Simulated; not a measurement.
The numbers below are computed, except where a source is named.
Problem. Coulomb parameter of the 6d shell of the bohrium ion Bh2+ in the model configuration [Rn] 5f14 6d3 7s1 7p1, as a second difference U = [E(n + 1) + E(n - 1) - 2 E(n)] / (1)^2 with all orbitals relaxed. "Bare": the charge of the atom changes with n. "Screened": the 7p shell takes up the change at fixed total charge, which measures U(6d,6d) + U(7p,7p) - 2 U(6d,7p). Level of theory: Dirac Kohn-Sham, PBEsol, spin-unpolarised, spherical densities, point nucleus; open shells are shared between the two j in proportion to 2j + 1 (a radial shooting solver on a logarithmic mesh with Libxc functionals). Estimate both.

Solution. U(bare) = 10.297 eV, U(screened by 7p) = 1.304 eV, against the Slater integral F0(6d,6d) = 12.514 eV with frozen orbitals.

Cost: 5 timed runs behind this needed 0.2 to 0.21 s of wall time each (median 0.21 s), on one thread (processor not recorded).
